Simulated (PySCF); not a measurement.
Molecule: `SCc1ccncc1`, C₆H₇NS.

Bonds (- single, = double, # triple, : aromatic): S1-C2, C2-C3, C3:C4, C4:C5, C5:N6, N6:C7, C7:C8, C8:C3. S1 carries H9; C2 carries H10, H11; C4 carries H12; C5 carries H13; C7 carries H14; C8 carries H15.

Frames of a GFN2-xTB Langevin trajectory at 200 K; GIAO PBE0/pcSseg-1 shieldings in PySCF, gas phase, non-relativistic; equivalent atoms averaged within each frame.

Shifts are taken against calculated references (same method and geometry level): CS2 for 33S (σref 503.73); TMS for 13C (σref 186.93) and 1H (σref 31.72); 15N (σref 267.73) against NH3. The references are static minima.

Q: How do the shifts (ppm) fluctuate along the trajectory?

A: 
```tsv
time (fs)	S1	C5/C7	C3	C4/C8	C2	N6	H13/H14	H12/H15	H10/H11	H9
250	34	160.8	155.5	130.8	40.4	367.2	9.41	7.27	3.67	1.93
425	17	152.6	157.4	128.0	33.0	357.2	9.01	7.32	3.97	2.62
625	-7	156.8	153.5	131.3	34.0	373.2	9.07	7.85	3.65	1.94
800	-34	159.7	162.4	128.8	41.8	376.3	9.21	7.92	4.11	1.10
1000	21	159.4	164.3	132.6	36.8	357.5	9.56	7.64	2.99	1.33
mean of frames	6	157.9	158.6	130.3	37.2	366.3	9.25	7.60	3.68	1.78
standard deviation	27	3.3	4.6	1.9	3.9	8.8	0.23	0.30	0.43	0.60
```

5 frames give an uncertainty of the mean of about the standard deviation over 2.2 at best, since frames this close in time may not be independent; classical motion lacks zero-point vibration, and the reference would need the same averaging.

Cost: 5 timed runs behind this (PBE0/pcSseg-1 NMR shielding; inputs of 15 atoms) took 49 to 60 s of wall time each (median 55 s), on one thread of Intel Xeon at 2.5 GHz. The hosts were shared with other jobs.
